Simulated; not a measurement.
A set of 12 reactions (group exchange), with CCSD(T)/CBS values in kJ/mol:

```tsv
reaction	ΔE
`CO[SiH2]BO` + `NCS` → `NBO` + `CO[SiH2]CS`	-217.2
`OBF` + `N[SiH3]` → `N[SiH2]BF` + H₂O	181.3
`OBF` + `CC[NH][GeH3]` → `OB(F)[NH][GeH3]` + `CC`	-180.1
`C=C(F)BS` + CH₃SH → `C=C(F)CS` + `BS`	43.1
`CC(C)[NH][Sn]([Cl])([Cl])[Cl]` + `C#CC` → `C#[C][Sn]([Cl])([Cl])[Cl]` + `CNC(C)C`	60.8
`CSB(F)F` + `FBCF` → `FBB(F)F` + `CSCF`	126.4
`[F][Al]([SiH3])[SH]` + `CB(N)[SiH3]` → `CB(N)[SiH2][SiH3]` + `[F][AlH][SH]`	1.1
`OC[SiH2]Cl` + `[NH2][GeH3]` → `[NH2][GeH2][SiH2]Cl` + CH₃OH	-20.3
`FCO[SiH2][SeH]` + `[Cl][GeH]([Cl])[Cl]` → `[Cl][Ge]([Cl])([Cl])[SeH]` + `FCO[SiH3]`	15.9
`FC1(F)C[SiH]1[SiH3]` + `[SiH3]OBCl` → `[SiH3][SiH2]OBCl` + `FC1(F)C[SiH2]1`	20.7
`[AlH2][SiH2][O][AlH][SiH3]` + `[AlH2][SiH2]O[SiH3]` → `[AlH2][SiH]([SiH3])O[SiH3]` + `[AlH2][O][SiH2][AlH2]`	56.4
`COB(S)Cl` + `CC(C)CO` → `COB(O)Cl` + `CC(C)CS`	-96.7
```

Isolated molecules relaxed with PBE0-D4/def2-TZVP; ΔE leaves out vibrations. CCSD(T)/CBS adds triple-zeta CCSD(T) − MP2 to the extrapolated MP2 energy (def2 sets, frozen cores). This one scheme is used for every species. Functionals use def2-TZVPP. B3LYP here is the variant with VWN-RPA as its local correlation; programs differ in this. Elements past krypton have def2 core potentials. For Ge, Se, Sn outer-core shells are correlated without core-valence functions, which leaves a few kJ/mol of doubt a bond. Scalar relativity is left out up to krypton. Each species was taken in one conformer, which may not be the lowest. Close contacts that the SMILES don't draw, and that count in the energies: H···Al 1.82 Å in `[AlH2][SiH2][O][AlH][SiH3]`.

**Question.** Give the mean, mean absolute and largest difference (level minus CCSD(T)/CBS, kJ/mol) for: PBE-D4, r2SCAN-D4, PBE0-D4, B3LYP-D4, ωB97X-V, B2PLYP, r2SCAN, PBE0, B3LYP, CCSD/def2-TZVPP, CCSD(T)/def2-TZVPP, MP2/def2-QZVPP, SCS-MP2/def2-QZVPP, CCSD/CBS(def2). (An estimate is asked.)

**Answer.** The program gave:
| level | mean | mean absolute | largest |
| --- | --- | --- | --- |
| PBE-D4 | 3.5 | 6.3 | 18.4 |
| r2SCAN-D4 | 3.2 | 4.7 | 15.0 |
| PBE0-D4 | 1.9 | 3.6 | 14.6 |
| B3LYP-D4 | -0.7 | 3.9 | -16.4 |
| ωB97X-V | 0.4 | 2.3 | 5.3 |
| B2PLYP | -0.6 | 4.2 | -17.0 |
| r2SCAN | 3.2 | 4.5 | 14.3 |
| PBE0 | 2.0 | 3.6 | 10.3 |
| B3LYP | -0.9 | 5.5 | -25.7 |
| CCSD/def2-TZVPP | -1.4 | 3.2 | -10.8 |
| CCSD(T)/def2-TZVPP | -0.1 | 2.1 | -6.3 |
| MP2/def2-QZVPP | -0.4 | 3.7 | -10.8 |
| SCS-MP2/def2-QZVPP | -1.3 | 3.5 | -12.6 |
| CCSD/CBS(def2) | -1.2 | 1.9 | -9.3 |

The largest T1 diagnostic in the set is 0.015, for `BS` (customary mark 0.02).

CCSD(T)/CBS is a level of theory with its own doubt, and the functionals carry their triple-zeta basis error, so these figures describe this set and don't rank the functionals.

Wall-clock times of runs on species here (3 to 16 atoms): PBE-D4/def2-TZVPP single point (47 runs), 0.25 to 24 s each on 2 to 4 threads, plus one NVIDIA H100 GPU for 3 of the runs; r2SCAN-D4/def2-TZVPP single point (47 runs), 0.45 to 19 s each on 2 to 4 threads, plus one NVIDIA H100 GPU for 3 of the runs; CCSD(T)/def2-QZVPP single point (12 runs), 1.4 s to 4.8 min each on 2 to 4 threads, plus one NVIDIA H100 GPU for 4 of the runs; PBE0-D4/def2-TZVP vibrational analysis (35 runs), 0.8 s to 5 min each on 2 to 4 threads, plus one NVIDIA H100 GPU for 3 of the runs. They ran on various AMD EPYC, Arm Neoverse and Intel Xeon processors (where recorded). Some hosts and some GPUs were shared, and the program was a development build.
